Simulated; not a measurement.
The numbers below are computed, except where a source is named.
All-electron atom: the nobelium ion No48+ in [Kr] 4d10 4f8.

Code: a radial shooting solver on a logarithmic mesh with Libxc functionals. Model: non-relativistic Kohn-Sham, TPSS, spin-polarised, spherical densities, point nucleus; open shells are filled with parallel spins first (spin-orbit coupling, left out, can overturn this in heavy ions); meta-GGA in the generalised Kohn-Sham scheme; relativity is left out, which matters for an element this heavy.

Energy parts (eV):
| part | energy |
|---|---|
| total | -853439.98 |
| kinetic | 853347.36 |
| electron-nucleus | -1905365.23 |
| Hartree | 210275.70 |
| exchange-correlation | -11697.82 |

Orbitals (lengths in bohr, moments of r in powers of bohr):
| orbital | occ. | eigenvalue (eV) | <r> | <r^4> | <1/r> |
|---|---|---|---|---|---|
| 1s up | 1 | -126602.4 | 0.01481 | 2.159e-07 | 101.5 |
| 1s down | 1 | -126602.4 | 0.01481 | 2.159e-07 | 101.5 |
| 2s up | 1 | -24114.61 | 0.06173 | 0.00003318 | 24.17 |
| 2s down | 1 | -24114.07 | 0.06173 | 0.00003317 | 24.17 |
| 2p up | 3 | -23470.55 | 0.05200 | 0.00002045 | 24.22 |
| 2p down | 3 | -23470.22 | 0.05200 | 0.00002044 | 24.22 |
| 3s up | 1 | -7766.174 | 0.1516 | 0.001006 | 9.667 |
| 3s down | 1 | -7752.394 | 0.1515 | 0.001003 | 9.680 |
| 3p up | 3 | -7448.880 | 0.1434 | 0.0008619 | 9.631 |
| 3p down | 3 | -7436.470 | 0.1433 | 0.0008587 | 9.644 |
| 3d up | 5 | -6860.616 | 0.1237 | 0.0005357 | 9.581 |
| 3d down | 5 | -6851.714 | 0.1236 | 0.0005329 | 9.592 |
| 4s up | 1 | -3375.225 | 0.3058 | 0.01524 | 4.681 |
| 4s down | 1 | -3363.309 | 0.3063 | 0.01533 | 4.668 |
| 4p up | 3 | -3223.515 | 0.3021 | 0.01495 | 4.623 |
| 4p down | 3 | -3211.143 | 0.3026 | 0.01505 | 4.609 |
| 4d up | 5 | -2944.856 | 0.2912 | 0.01375 | 4.514 |
| 4d down | 5 | -2931.084 | 0.2919 | 0.01388 | 4.499 |
| 4f up | 7 | -2572.359 | 0.2654 | 0.01016 | 4.348 |
| 4f down | 1 | -2554.926 | 0.2662 | 0.01033 | 4.337 |

The highest occupied level is 4f down at -2554.9 eV. Spin moment in Bohr magnetons: 6. Virial ratio -V/T = 2.00011. The spin density at the nucleus is -14.09 e/bohr^3 (1s 0.03, 2s -3.85, 3s -28.07, 4s 17.80). The density falls to 0.001 e/bohr^3 at r = 0.87 bohr. Summed over all electrons, <r^2> = 2.842 bohr^2, which gives a Langevin (diamagnetic) susceptibility term of -2.25 x 10^-6 cm^3/mol. For comparison, the ionisation energy in NIST's Atomic Spectra Database is 2470 eV (theoretical). In exact Kohn-Sham theory the highest level is minus the ionisation energy, but local and semilocal functionals leave it too shallow, through self-interaction and a potential that decays too fast; potentials with the right tail come closer.

Run time: the calculation behind this took 0.21 s (wall time) on one thread (processor not recorded).
